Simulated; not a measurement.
Computed with an electronic-structure code on PBE0-D4/def2-TZVP structures; ΔE is electronic, products minus reactants. CCSD(T)/CBS adds triple-zeta CCSD(T) − MP2 to the extrapolated MP2 energy (def2 sets, frozen cores). Functionals use def2-TZVPP. B3LYP here is the variant with VWN-RPA as its local correlation; programs differ in this. Each species was taken in one conformer, which may not be the lowest.

Consider the redistribution: `C[SiH](Cl)S[SiH2]Cl` + `C[SiH2][SiH](C)F` → `C[SiH](F)[SiH2]Cl` + `C[SiH2]S[SiH](C)Cl`.

`C[SiH](Cl)S[SiH2]Cl`:

Cartesian coordinates in Å:
```
C -0.777 -0.805 -2.156
Si -0.606 0.035 -0.515
Cl -0.292 2.052 -0.787
S 1.062 -0.862 0.477
Si 1.296 0.425 2.151
Cl -0.435 0.601 3.239
H 0.125 -0.668 -2.755
H -1.626 -0.389 -2.702
H -0.944 -1.876 -2.015
H -1.819 -0.084 0.322
H 1.693 1.787 1.741
H 2.324 -0.216 2.999
```

`C[SiH2][SiH](C)F`:

Z-matrix (Å, degrees):
```
C
Si 1 1.876
H 1 1.092 2 110.9
H 1 1.092 2 110.5 3 120.1
H 1 1.092 2 110.7 3 -120.2
Si 2 2.346 1 112.0 3 -179.5
H 2 1.493 1 110.4 3 60.5
H 2 1.492 1 110.4 3 -57.7
F 6 1.614 2 108.2 1 55.5
C 6 1.861 2 113.4 1 176.0
H 6 1.492 2 110.5 1 -60.4
H 10 1.093 6 110.8 2 -178.1
H 10 1.092 6 111.3 2 -57.3
H 10 1.094 6 110.0 2 62.4
```

`C[SiH](F)[SiH2]Cl`:

Z-matrix (Å, degrees):
```
C
Si 1 1.856
H 1 1.093 2 109.7
H 1 1.093 2 110.7 3 -119.5
H 1 1.092 2 111.3 3 119.7
F 2 1.610 1 109.5 3 -179.0
Si 2 2.348 1 111.3 3 -59.1
H 2 1.487 1 110.9 3 62.8
Cl 7 2.071 2 105.5 1 57.9
H 7 1.485 2 113.7 1 175.8
H 7 1.486 2 113.0 1 -59.4
```

`C[SiH2]S[SiH](C)Cl`:

```xyz
15

C     0.468    1.411   -2.275
Si    1.199    0.791   -0.681
S     0.991   -1.344   -0.498
Si   -0.816   -1.465    0.609
C    -0.646   -0.901    2.367
Cl   -2.311   -0.341   -0.275
H     0.625    2.489   -2.369
H    -0.604    1.209   -2.307
H     0.938    0.918   -3.129
H     0.561    1.444    0.492
H     2.662    1.044   -0.634
H    -1.232   -2.883    0.522
H    -1.599   -1.014    2.890
H    -0.345    0.146    2.415
H     0.109   -1.505    2.875
```

| level | ΔE (kJ/mol) | difference from CCSD(T)/CBS |
| --- | --- | --- |
| PBE-D4 | -1.4 | 1.5 |
| r2SCAN-D4 | -1.5 | 1.4 |
| B3LYP-D4 | -2.8 | 0.1 |
| ωB97X-V | -3.1 | -0.2 |
| ωB97M-V | -2.9 | 0.0 |
| PBE | -0.2 | 2.7 |
| r2SCAN | -0.9 | 2.0 |
| PBE0 | -1.1 | 1.8 |
| B3LYP | -1.1 | 1.8 |
| MP2/def2-TZVPP | -2.1 | 0.8 |
| SCS-MP2/def2-TZVPP | -2.2 | 0.7 |
| CCSD(T)/def2-TZVPP | -2.1 | 0.8 |
| HF/def2-QZVPP | -3.8 | -0.9 |
| MP2/def2-QZVPP | -2.6 | 0.3 |
| SCS-MP2/def2-QZVPP | -2.8 | 0.1 |
| HF/CBS(def2) | -3.8 | -0.9 |
| CCSD(T)/CBS | -2.9 | 0 |

Largest T1 diagnostic among the species: 0.011.

CCSD(T)/CBS has its own doubt, a few kJ/mol and more with outer-core shells, so smaller differences from it don't rank the levels.

Wall-clock times of runs on species here (11 to 15 atoms): PBE-D4/def2-TZVPP single point (4 runs), 1.6 to 5.5 s each on 2 to 4 threads, plus one NVIDIA H100 GPU for 2 of the runs; r2SCAN-D4/def2-TZVPP single point (4 runs), 2.5 to 6.5 s each on 2 to 4 threads, plus one NVIDIA H100 GPU for 2 of the runs; B97M-V/def2-TZVPP single point (2 runs), 4.7 to 7 s each on 4 threads; wB97M-V/def2-TZVPP single point (4 runs), 6.5 to 13 s each on 2 to 4 threads, plus one NVIDIA H100 GPU for 2 of the runs; PBE0-D4/def2-TZVP relaxation (4 runs), 13 to 70 s each on 2 to 4 threads, plus one NVIDIA H100 GPU for 2 of the runs; PBE0-D4/def2-TZVP vibrational analysis (2 runs), 1.8 to 2.2 min each on 4 threads. They ran on various AMD EPYC and Intel Xeon processors. The hosts and some GPUs were shared, and the program was a development build.
